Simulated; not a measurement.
All-electron atom: Fr+ in [Rn] (the NIST ground configuration). Calculated with a radial shooting solver on a logarithmic mesh with Libxc functionals: non-relativistic Kohn-Sham, LDA (Slater exchange, Perdew-Wang correlation), spin-polarised, spherical densities, point nucleus; relativity is left out, which matters for an element this heavy. Some entries of the table are withheld. Estimate them.

orbital,occ.,eigenvalue (eV),r(max) (bohr),<r> (bohr)
1s,2,-89347.05,0.01155,(1)
2s,2,-15290.37,0.06260,0.07297
2p,6,-14764.74,0.04846,0.06156
3s,2,-3758.972,0.1699,0.1826
3p,6,-3504.477,0.1593,0.1734
3d,10,-3027.682,0.1245,0.1506
4s,2,-899.0896,0.3736,0.3945
4p,6,-784.4512,0.3710,0.3952
4d,10,-571.2317,0.3597,0.3946
4f,14,-278.3878,0.3099,0.3898
5s,2,-182.0213,0.7874,0.8396
5p,6,-140.2172,0.8184,(2)
5d,10,-69.1303,0.9037,1.022
6s,2,-27.7637,1.771,1.975
6p,6,-17.4924,1.992,2.289

Answer. 
(1) 1s <r> (bohr): 0.01740
(2) 5p <r> (bohr): 0.8851

Time and hardware: the run behind this needed 0.29 s of wall time on one thread (processor not recorded).
